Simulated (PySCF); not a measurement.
## Calculated NMR data

- structure optimised with GFN2-xTB
- PBE0/pcSseg-1 with gauge-including orbitals
- code: PySCF 2.14
- one averaged value for each set of equivalent atoms, non-relativistic, in vacuum, a single conformation

References, each an isolated molecule treated in the same way: ¹H (σref 31.72) and ¹³C (σref 186.93) vs TMS. Where no couplings were computed, multiplicities follow the n + 1 count of equivalent neighbours, and m marks all less simple cases (inequivalent or close neighbours, rings, F or P nearby). Shifts are as computed. Against solution values, carbons near 30 ppm lie about +3 ppm off and those near 130 ppm about +5 ppm. Of 1211 compounds with measured shifts, 218 miss one by over three times the rms of a fit or turn the order of signals round; such compounds aren't used in these exercises.

**1.** `InChI=1S/CH14Si5/c1-5-6(2,3)4/h5H2,1-4H3`. ¹H NMR (500 MHz, computed): δ 4.16 (q, 2H), 3.62 (s, 9H), 0.25 (t, 3H). ¹³C{¹H} NMR (computed): δ -7.5 (CH3).

**2.** `C=C/C=C/c1ccccn1`, C9H9N. ¹H NMR (500 MHz, computed): δ 8.91 (d, 1H), 8.37 (m, 1H), 7.86 (m, 1H), 7.19 (d, 1H), 7.16 (m, 1H), 6.85 (m, 1H), 6.61 (d, 1H), 5.89 (m, 1H), 5.71 (m, 1H). ¹³C{¹H} NMR (computed): δ 160.8 (C), 155.6 (CH), 145.3 (CH), 144.3 (CH), 142.5 (CH), 138.4 (CH), 129.1 (CH2), 128.7 (CH), 126.1 (CH).

Of two timed runs behind this (PBE0/pcSseg-1 NMR shielding; inputs of 19 to 20 atoms), the shorter needed 37 s of wall time and the longer 52 s, on one thread (processor not recorded).
